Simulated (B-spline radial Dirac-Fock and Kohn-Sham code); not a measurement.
Total conversion coefficients of Cm against transition energy

Calculated with a B-spline atomic structure program, using a Dirac-Hartree-Slater potential of the neutral atom with a Latter tail (no hole, which puts coefficients of high multipoles low close above an edge), finite nucleus with surface currents. Subshells within 1 keV of threshold and pair formation are left out.

| energy (keV) | E2 | E3 | E4 | E5 | M1 | M4 |
| --- | --- | --- | --- | --- | --- | --- |
| 11.2 | 225000 | 1.02e+08 | 4.96e+10 | 1.22e+13 | 1150 | 3.69e+11 |
| 11.4 | 206000 | 9.09e+07 | 4.27e+10 | 1.03e+13 | 1090 | 3.18e+11 |
| 14.2 | 69200 | 2.17e+07 | 6.79e+09 | 1.28e+12 | 568 | 4.95e+10 |
| 15.3 | 47800 | 1.34e+07 | 3.66e+09 | 6.31e+11 | 455 | 2.65e+10 |
| 20 | 28900 | 3.97e+06 | 4.28e+08 | 5.14e+10 | 208 | 5.08e+09 |
| 26.6 | 11300 | 979000 | 5.09e+07 | 3.78e+09 | 348 | 5.39e+08 |
| 32.5 | 4220 | 300000 | 1.22e+07 | 6.42e+08 | 192 | 1.14e+08 |
| 40.6 | 1420 | 81700 | 2.61e+06 | 9.62e+07 | 99.4 | 2.10e+07 |
| 50 | 518 | 24400 | 639000 | 1.75e+07 | 53.8 | 4.43e+06 |
| 64.1 | 157 | 5860 | 124000 | 2.48e+06 | 25.9 | 720000 |
| 73.7 | 80.7 | 2650 | 49800 | 859000 | 17.2 | 265000 |
| 86.5 | 37.9 | 1080 | 17700 | 261000 | 10.8 | 85800 |
| 100 | 19.2 | 479 | 7050 | 90500 | 7.10 | 31500 |
| 115 | 10.1 | 222 | 2920 | 33200 | 4.74 | 12300 |
| 200 | 1.01 | 11.9 | 101 | 739 | 4.49 | 395 |
| 265 | 0.365 | 3.05 | 20.4 | 120 | 2.04 | 87.6 |
| 343 | 0.162 | 0.985 | 5.21 | 25.1 | 0.997 | 25.2 |
| 360 | 0.141 | 0.809 | 4.09 | 18.9 | 0.873 | 20.2 |
| 372 | 0.128 | 0.710 | 3.48 | 15.7 | 0.798 | 17.4 |
| 500 | 0.0596 | 0.241 | 0.900 | 3.19 | 0.356 | 4.92 |
| 533 | 0.0513 | 0.196 | 0.690 | 2.32 | 0.299 | 3.80 |
| 644 | 0.0336 | 0.110 | 0.332 | 0.963 | 0.180 | 1.83 |
| 1000 | 0.0139 | 0.0355 | 0.0804 | 0.174 | 0.0551 | 0.387 |
| 1160 | 0.0105 | 0.0254 | 0.0535 | 0.107 | 0.0370 | 0.240 |
| 1670 | 0.00538 | 0.0117 | 0.0217 | 0.0374 | 0.0138 | 0.0801 |
| 1770 | 0.00484 | 0.0104 | 0.0189 | 0.0321 | 0.0118 | 0.0679 |
| 2000 | 0.00387 | 0.00811 | 0.0144 | 0.0235 | 0.00845 | 0.0483 |

Q: How fast do they fall between 1670 and 2000 keV?

A: As powers of the energy: E2 E^-1.83, E3 E^-2.03, E4 E^-2.28, E5 E^-2.57, M1 E^-2.73, M4 E^-2.81. Within one type (E or M) the higher multipoles fall faster.
